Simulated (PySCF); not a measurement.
B3LYP has the VWN-RPA correlation part, as in Gaussian. 

Level of theory: PySCF 2.14.0 with B3LYP-D3(BJ)/def2-TZVP.

```python
import json, numpy as np
from pyscf import gto, dft
from fastk import lowrank_exchange
atoms = """
C     -1.377543     0.116290     0.074957
B      0.012968    -0.408055    -0.399260
C      1.369738     0.122135     0.158861
H     -2.136399    -0.666365     0.150986
H     -1.359687     0.700852     0.996916
H     -1.737449     0.786284    -0.721557
H      0.040518    -1.264888    -1.238217
H      1.735456    -0.649611     0.854159
H      2.149447     0.210037    -0.601799
H      1.302950     1.053321     0.724954
"""
def scf(charge, spin, dm0=None):
    mol = gto.M(atom=atoms, basis='def2-tzvp', ecp={}, charge=charge, spin=spin, verbose=4, max_memory=1680)
    mf = dft.KS(mol, xc='b3lyp').density_fit(auxbasis="def2-universal-jkfit")
    mf.disp = 'd3bj'
    mf.grids.level = 3
    mf.conv_tol = 1e-8
    mf.max_cycle = 60
    mf.kernel(dm0)
    if not mf.converged:
        mf = mf.newton().run(mf.mo_coeff, mf.mo_occ).undo_soscf()
    return mf
mf = scf(0, 0)
lowrank_exchange(mf)  # same exchange matrices as the stock routine, built faster for response steps
e, occ = np.ravel(mf.mo_energy), np.ravel(mf.mo_occ)
ev = 27.211386245988
occupied, empty = np.sort(e[occ > 0]) * ev, np.sort(e[occ == 0]) * ev
print("highest occupied levels (eV):", np.round(occupied[-6:], 3))
print("lowest empty levels (eV):", np.round(empty[:6], 3))
res = dict(converged=bool(mf.converged), energy=mf.e_tot, dispersion=float(mf.get_dispersion()) if mf.do_disp() else 0.0, nlc=bool(mf.do_nlc()), nao=mf.mol.nao, cycles=mf.cycles,
           occupied=occupied[-8:].tolist(), empty=empty[:8].tolist(), dipole=mf.dip_moment().tolist(), s2=float(mf.spin_square()[0]),
           mulliken=mf.mulliken_pop(verbose=3)[1].tolist(), meta_lowdin=mf.mulliken_meta(verbose=3)[1].tolist())
mf.grids = dft.gen_grid.Grids(mf.mol).set(level=1).build()  # coarser grid for the response steps
res["stable_to_uks"] = bool(mf.stability(internal=False, external=True, return_status=True)[3])
json.dump(res, open("result.json", "w"))
```

Output (fastk is a local helper that only speeds up exchange builds; the second block of atomic charges is the meta-Löwdin one):

```
nuclear repulsion = 66.8243573855678
number of shells = 61
number of NR pGTOs = 194
number of NR cGTOs = 135
basis = def2-tzvp
ecp = {}

******** <class 'pyscf.df.df_jk.DFRKS'> ********
method = DFRKS
initial guess = minao
damping factor = 0
level_shift factor = 0
DIIS = <class 'pyscf.scf.diis.CDIIS'>
diis_start_cycle = 1
diis_space = 8
diis_damp = 0
SCF conv_tol = 1e-08
SCF conv_tol_grad = None
SCF max_cycles = 60
direct_scf = False
XC library pyscf.dft.libxc version 7.1.2
    S. Lehtola, C. Steigemann, M. J. T. Oliveira, and M. A. L. Marques,  SoftwareX 7, 1–5 (2018)
XC functionals = b3lyp
    P. J. Stephens, F. J. Devlin, C. F. Chabalowski, and M. J. Frisch,  J. Phys. Chem. 98, 11623 (1994)
radial grids:
    Treutler-Ahlrichs [JCP 102, 346 (1995); DOI:10.1063/1.469408] (M4) radial grids

becke partition: Becke, JCP 88, 2547 (1988); DOI:10.1063/1.454033
grids dens level: 3
symmetrized grids: False
small_rho_cutoff = 0
Initial guess from minao.
tot grids = 110944
******** <class 'pyscf.df.df.DF'> ********
auxbasis = def2-universal-jkfit
Calc dispersion correction with DFTD3.
Parameters: xc=b3lyp, version=d3bj, atm=False
init E= -105.231293978276
  HOMO = -0.365734809959729  LUMO = -0.102146437490202  gap/eV = 7.17260
cycle= 1 E= -105.27164670302  delta_E= -0.0404  |g|= 0.48  |ddm|= 2.02
  HOMO = -0.229540313493133  LUMO = 0.0113332716532213  gap/eV = 6.55450
cycle= 2 E= -105.24827378173  delta_E= 0.0234  |g|= 0.562  |ddm|= 0.816
  HOMO = -0.310231180035336  LUMO = -0.0320711194142795  gap/eV = 7.56912
cycle= 3 E= -105.332086330353  delta_E= -0.0838  |g|= 0.0164  |ddm|= 0.493
  HOMO = -0.312124509077226  LUMO = -0.0306825270916846  gap/eV = 7.65843
cycle= 4 E= -105.332161490407  delta_E= -7.52e-05  |g|= 0.00626  |ddm|= 0.019
  HOMO = -0.311947940980689  LUMO = -0.0308789365105007  gap/eV = 7.64828
cycle= 5 E= -105.332173473893  delta_E= -1.2e-05  |g|= 0.000993  |ddm|= 0.00621
  HOMO = -0.311746725145398  LUMO = -0.0307423275346608  gap/eV = 7.64652
cycle= 6 E= -105.332173755757  delta_E= -2.82e-07  |g|= 0.000274  |ddm|= 0.000931
  HOMO = -0.311809041386383  LUMO = -0.030803548354438  gap/eV = 7.64655
cycle= 7 E= -105.332173778723  delta_E= -2.3e-08  |g|= 6.69e-05  |ddm|= 0.00032
  HOMO = -0.311808317362542  LUMO = -0.0307949691339893  gap/eV = 7.64676
cycle= 8 E= -105.332173780053  delta_E= -1.33e-09  |g|= 3.01e-06  |ddm|= 5.25e-05
  HOMO = -0.311807653249497  LUMO = -0.0307945243231487  gap/eV = 7.64676
Extra cycle  E= -105.332173780055  delta_E= -2.1e-12  |g|= 1.76e-06  |ddm|= 4.4e-06
converged SCF energy = -105.332173780055
highest occupied levels (eV): [-11.497 -11.132 -10.684 -10.537  -8.702  -8.485]
lowest empty levels (eV): [-0.838  0.77   1.613  2.076  2.427  2.923]
Calc dispersion correction with DFTD3.
Parameters: xc=b3lyp, version=d3bj, atm=False
Dipole moment(X, Y, Z, Debye): -0.00903,  0.28889,  0.28189
 ** Mulliken atomic charges  **
charge of    0C =     -0.37680
charge of    1B =      0.07658
charge of    2C =     -0.37681
charge of    3H =      0.11929
charge of    4H =      0.10797
charge of    5H =      0.12136
charge of    6H =     -0.02016
charge of    7H =      0.12135
charge of    8H =      0.11929
charge of    9H =      0.10792
 ** Mulliken atomic charges  **
charge of    0C =     -0.45197
charge of    1B =      0.16814
charge of    2C =     -0.45198
charge of    3H =      0.12485
charge of    4H =      0.11000
charge of    5H =      0.13990
charge of    6H =     -0.01366
charge of    7H =      0.13986
charge of    8H =      0.12493
charge of    9H =      0.10993
tot grids = 32848
rhf_real2complex: lowest eigs of H = [0.21898867 0.22771459 0.30172354]
<class 'pyscf.df.df_jk.DFRKS'> wavefunction is stable in the real -> complex stability analysis
rhf_external: lowest eigs of H = [0.1863291  0.19702189 0.27855733]
<class 'pyscf.df.df_jk.DFRKS'> wavefunction is stable in the RHF/RKS -> UHF/UKS stability analysis
```

Cost: roughly 26 core-seconds.
